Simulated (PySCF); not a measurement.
Isomers of C5H10GeO.

All values: CAM-B3LYP/def2-SVPD (PySCF) at PBE0-D3(BJ)/def2-SVP geometries, gas phase, one conformer each. Core orbitals are frozen in the response; Δα² is half the sum of the squared differences of the principal polarisabilities. The calculation is non-relativistic, for germanium too.

Problem. Rank by dipole moment, lowest first.
A. `[OH:1][CH2:2][C@H:3]1[CH:4]=[CH:5][CH2:6][GeH2:7]1` with H–O1–C2–C3 -178°, O1–C2–C3–C4 -66°, C2–C3–C4–C5 108°, C4–C5–C6–Ge7 11°, C5–C6–Ge7–C3 -15°, C2–C3–Ge7–C6 -105°
B. `[CH2:1]=[CH:2][CH2:3]/[CH:4]=[CH:5]/[O:6][GeH3:7]` with C1–C2–C3–C4 120°, C2–C3–C4–C5 -21°, C4–C5–O6–Ge7 0°
C. `[CH3:1][O:2][C@@H:3]1[CH:4]=[CH:5][CH2:6][GeH2:7]1` with C1–O2–C3–C4 -172°, O2–C3–C4–C5 -130°, C4–C5–C6–Ge7 7°, C5–C6–Ge7–C3 -9°, O2–C3–Ge7–C6 127°
D. `[CH3:1][C:2]1=[CH:3][CH2:4][C@@H:5]1[O:6][GeH3:7]` with C4–C5–O6–Ge7 80°
E. `[CH2:1]=[C:2]1[CH2:3][CH:4]([O:5][GeH3:6])[CH2:7]1` with C3–C4–O5–Ge6 179°, C1–C2–C3–C4 155°, C2–C3–C4–O5 138°, C3–C4–C7–C2 -17°, C1–C2–C7–C4 -155°

Solution. D (0.91 D), C (1.08 D), E (1.30 D), B (1.51 D), A (1.66 D).

Problem. Rank by vertical ionisation energy (ΔSCF), lowest first.
A. `[GeH3:1][O:2][C@@:3]12[CH2:4][C@@H:5]([CH2:6]1)[CH2:7]2` with Ge1–O2–C3–C4 178°
B. `[CH2:1]=[C:2]1[CH2:3][CH:4]([O:5][GeH3:6])[CH2:7]1` with C3–C4–O5–Ge6 179°, C1–C2–C3–C4 155°, C2–C3–C4–O5 138°, C3–C4–C7–C2 -17°, C1–C2–C7–C4 -155°
C. `[CH2:1]=[CH:2][CH2:3]/[CH:4]=[CH:5]/[O:6][GeH3:7]` with C1–C2–C3–C4 120°, C2–C3–C4–C5 -21°, C4–C5–O6–Ge7 0°
D. `[CH2:1]=[CH:2][CH2:3]/[CH:4]=[CH:5]\[O:6][GeH3:7]` with C1–C2–C3–C4 135°, C2–C3–C4–C5 -104°, C4–C5–O6–Ge7 65°
E. `[CH3:1][O:2][C@@H:3]1[CH:4]=[CH:5][CH2:6][GeH2:7]1` with C1–O2–C3–C4 -172°, O2–C3–C4–C5 -130°, C4–C5–C6–Ge7 7°, C5–C6–Ge7–C3 -9°, O2–C3–Ge7–C6 127°
F. `[CH3:1][C:2]1=[CH:3][CH2:4][C@@H:5]1[O:6][GeH3:7]` with C4–C5–O6–Ge7 80°

Solution. C (8.36 eV), D (8.64 eV), E (8.79 eV), F (8.95 eV), B (9.20 eV), A (9.55 eV).

Problem. Rank by HOMO energy, lowest first.
A. `[OH:1][CH2:2][C@H:3]1[CH:4]=[CH:5][CH2:6][GeH2:7]1` with H–O1–C2–C3 -178°, O1–C2–C3–C4 -66°, C2–C3–C4–C5 108°, C4–C5–C6–Ge7 11°, C5–C6–Ge7–C3 -15°, C2–C3–Ge7–C6 -105°
B. `[GeH3:1][O:2][C@@:3]12[CH2:4][C@@H:5]([CH2:6]1)[CH2:7]2` with Ge1–O2–C3–C4 178°
C. `[CH3:1][O:2][C@@H:3]1[CH:4]=[CH:5][CH2:6][GeH2:7]1` with C1–O2–C3–C4 -172°, O2–C3–C4–C5 -130°, C4–C5–C6–Ge7 7°, C5–C6–Ge7–C3 -9°, O2–C3–Ge7–C6 127°
D. `[CH2:1]=[CH:2][CH2:3]/[CH:4]=[CH:5]\[O:6][GeH3:7]` with C1–C2–C3–C4 135°, C2–C3–C4–C5 -104°, C4–C5–O6–Ge7 65°
E. `[CH2:1]=[CH:2][CH2:3]/[CH:4]=[CH:5]/[O:6][GeH3:7]` with C1–C2–C3–C4 120°, C2–C3–C4–C5 -21°, C4–C5–O6–Ge7 0°
F. `[CH2:1]=[C:2]1[CH2:3][CH:4]([O:5][GeH3:6])[CH2:7]1` with C3–C4–O5–Ge6 179°, C1–C2–C3–C4 155°, C2–C3–C4–O5 138°, C3–C4–C7–C2 -17°, C1–C2–C7–C4 -155°

Solution. B (-8.95 eV), F (-8.42 eV), A (-8.26 eV), C (-8.13 eV), D (-7.95 eV), E (-7.69 eV).

All values together:

```tsv
SMILES	μ (D)	HOMO (eV)	LUMO (eV)	α (Å³)	Δα (Å³)	ΔSCF removal energy (eV)
CO[C@@H]1C=C[CH2][GeH2]1	1.08	-8.13	1.12	13.77	4.47	8.79
[GeH3][O]C12CC(C1)C2	1.24	-8.95	0.84	13.02	2.45	9.55
C=CC/C=C/[O][GeH3]	1.51	-7.69	0.74	14.33	6.18	8.36
C=C1CC([O][GeH3])C1	1.30	-8.42	0.88	13.93	6.26	9.20
CC1=CC[C@@H]1[O][GeH3]	0.91	-8.23	0.87	13.69	3.83	8.95
OC[C@H]1C=C[CH2][GeH2]1	1.66	-8.26	0.93	13.57	2.78	8.96
C=CC/C=C\[O][GeH3]	1.18	-7.95	0.62	14.00	4.22	8.64
```

Conformers: `[CH3:1][O:2][C@@H:3]1[CH:4]=[CH:5][CH2:6][GeH2:7]1` with C1–O2–C3–C4 -172°, O2–C3–C4–C5 -130°, C4–C5–C6–Ge7 7°, C5–C6–Ge7–C3 -9°, O2–C3–Ge7–C6 127°; `[GeH3:1][O:2][C@@:3]12[CH2:4][C@@H:5]([CH2:6]1)[CH2:7]2` with Ge1–O2–C3–C4 178°; `[CH2:1]=[CH:2][CH2:3]/[CH:4]=[CH:5]/[O:6][GeH3:7]` with C1–C2–C3–C4 120°, C2–C3–C4–C5 -21°, C4–C5–O6–Ge7 0°; `[CH2:1]=[C:2]1[CH2:3][CH:4]([O:5][GeH3:6])[CH2:7]1` with C3–C4–O5–Ge6 179°, C1–C2–C3–C4 155°, C2–C3–C4–O5 138°, C3–C4–C7–C2 -17°, C1–C2–C7–C4 -155°; `[CH3:1][C:2]1=[CH:3][CH2:4][C@@H:5]1[O:6][GeH3:7]` with C4–C5–O6–Ge7 80°; `[OH:1][CH2:2][C@H:3]1[CH:4]=[CH:5][CH2:6][GeH2:7]1` with H–O1–C2–C3 -178°, O1–C2–C3–C4 -66°, C2–C3–C4–C5 108°, C4–C5–C6–Ge7 11°, C5–C6–Ge7–C3 -15°, C2–C3–Ge7–C6 -105°; `[CH2:1]=[CH:2][CH2:3]/[CH:4]=[CH:5]\[O:6][GeH3:7]` with C1–C2–C3–C4 135°, C2–C3–C4–C5 -104°, C4–C5–O6–Ge7 65°.

Problem. By how much does the ΔSCF value exceed −ε(HOMO) over the species that have both?

Solution. By 0.60 to 0.78 eV, 0.69 eV on average, over 7 species.

Time and hardware: 7 timed runs behind this (TDDFT CAM-B3LYP/def2-SVPD; inputs of 17 atoms) needed 2.9 to 7.4 min of wall time each (median 4 min), on one thread of various Arm Neoverse processors. The hosts were shared, so the times are rough.
